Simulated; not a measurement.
CH₅BFNSi (`FC1NB[SiH2]1`), relaxed with RKS PBE-D4/def2-SVP in the Gaussian-basis code of the program from a rough embedded geometry. The force threshold is 0.03 eV/Å; the program also tests the step.

The species carries charge 0 and has multiplicity 1.

Start:

```xyz
10

F     0.574   -2.079    0.176
C     0.660   -0.740   -0.177
N    -0.390   -0.420   -1.143
B    -1.105    0.661   -0.422
Si    0.074    0.409    1.095
H     1.698   -0.490   -0.524
H     0.108    0.057   -1.988
H    -2.067    1.345   -0.622
H    -0.513   -0.290    2.286
H     0.962    1.546    1.320
```

Q: How much energy does the relaxation release, and in how many steps? (Best estimate.)

A: The calculation gave: 34.74 kcal/mol, in 10 steps, 1 of them rejected.

Q: Which bonds change most? (Best estimate.)

A: Computed: C2–Si5 from 1.812 to 1.968 Å; B4–Si5 from 1.938 to 2.026 Å; N3–B4 from 1.483 to 1.411 Å; N3–H7 from 1.091 to 1.030 Å.

Q: Give the relaxed structure. (Estimate.)

A: Computed: 
```xyz
10

F     0.658   -2.035   -0.015
C     0.756   -0.661   -0.205
N    -0.286   -0.172   -1.100
B    -1.093    0.775   -0.433
Si    0.026    0.474    1.228
H     1.778   -0.461   -0.602
H    -0.330   -0.504   -2.074
H    -1.998    1.405   -0.936
H    -0.485   -0.344    2.382
H     0.973    1.523    1.755
```
